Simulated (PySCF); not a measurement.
Mean harmonic wavenumber (cm⁻¹) of eight halogen compounds: PBE-D3(BJ) beside PBE0-D3(BJ), computed with PySCF for isolated molecules in the bases named; differences from unrounded values. The eight are the first of their class met in an unordered collection, after screening for sound electronic states; none was chosen by its value. Each level has its own optimised geometry.

```
molecule                                                          basis  PBE0-D3(BJ)
-------------------------------------------------------------  --------  -----------
(1Z)-1,2-difluorobuta-1,3-diene (C₄H₄F₂), SMILES C=C/C(F)=C/F  def2-SVP         1295
C4H5Br, SMILES CC=C=CBr                                        def2-SVP         1373
C5H3Br, SMILES C(=C(Br)C#C)=C                                  def2-SVP         1173
C₃H₃ClF₂, SMILES C(C(=C)Cl)(F)F                                def2-SVP         1191
2-bromo-1,1-difluoroethane (C2H3BrF2), SMILES FC(F)CBr         def2-SVP         1265
1-chloro-2-fluorocyclobutene (C4H4ClF), SMILES FC1=C(Cl)CC1    def2-SVP         1299
1-ethenyl-1-fluorocyclopropane (C5H7F), SMILES C(C1(CC1)F)=C   def2-SVP         1420
C₃H₃F₃, SMILES F/C=C\C(F)F                                     def2-SVP         1234
```

Question: Estimate the PBE-D3(BJ) values and say how PBE-D3(BJ) differs from PBE0-D3(BJ) over the set. (The exact figures need the calculation; the answer reports its results.)

Answer: 
```json
[
 {"molecule": "(1Z)-1,2-difluorobuta-1,3-diene (C₄H₄F₂), SMILES C=C/C(F)=C/F", "PBE-D3(BJ)": "1247", "difference": "-48"},
 {"molecule": "C4H5Br, SMILES CC=C=CBr", "PBE-D3(BJ)": "1325", "difference": "-48"},
 {"molecule": "C5H3Br, SMILES C(=C(Br)C#C)=C", "PBE-D3(BJ)": "1126", "difference": "-47"},
 {"molecule": "C₃H₃ClF₂, SMILES C(C(=C)Cl)(F)F", "PBE-D3(BJ)": "1142", "difference": "-49"},
 {"molecule": "2-bromo-1,1-difluoroethane (C2H3BrF2), SMILES FC(F)CBr", "PBE-D3(BJ)": "1214", "difference": "-51"},
 {"molecule": "1-chloro-2-fluorocyclobutene (C4H4ClF), SMILES FC1=C(Cl)CC1", "PBE-D3(BJ)": "1251", "difference": "-48"},
 {"molecule": "1-ethenyl-1-fluorocyclopropane (C5H7F), SMILES C(C1(CC1)F)=C", "PBE-D3(BJ)": "1371", "difference": "-50"},
 {"molecule": "C₃H₃F₃, SMILES F/C=C\\C(F)F", "PBE-D3(BJ)": "1183", "difference": "-51"}
]
```
PBE-D3(BJ) lies below PBE0-D3(BJ) in 8 and above it in 0 of the eight; the mean signed difference is -49 and the largest -51 cm⁻¹.
